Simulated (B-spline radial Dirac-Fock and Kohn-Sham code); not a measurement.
# Auger decay of the M5 hole in Es⁴⁺

System: the Es⁴⁺ ion, configuration [Rn] 5f9, inside a Watson sphere of charge -4 and radius 2.4 Å (a model of the Madelung potential; inside it an electron's potential energy is raised by 24.0 eV).

These are calculated numbers from a B-spline atomic structure program; the model is independent-particle radiative and Coulomb Auger rates from relativistic LDA hole-state orbitals, with Dirac-Fock energies. Kinetic energies are configuration averages from the vacuum level; the two-hole energies are estimated from single-hole states.

```
transition  kinetic energy (eV)  width (meV)  share (%)
   M5-N1N5               1437.2          130        3.0
   M5-N2N5               1630.7          130        3.1
   M5-N3N5               1990.1          182        4.3
   M5-N4N5               2292.6          266        6.2
   M5-N5N5               2356.9          290        6.8
   M5-N4N7               2714.1          165        3.9
   M5-N5N6               2761.0          257        6.0
   M5-N5N7               2780.6          418        9.8
   M5-N6N7               3181.7          752       17.6
   M5-N7N7               3199.9          511       12.0
```

The listed channels hold 73 % of the non-radiative rate. Summed by principal shells, of 4.26 eV in all: MNN 79.3 %, MNO 18.7 %, MOO 1.2 %, MNP 0.7 %.
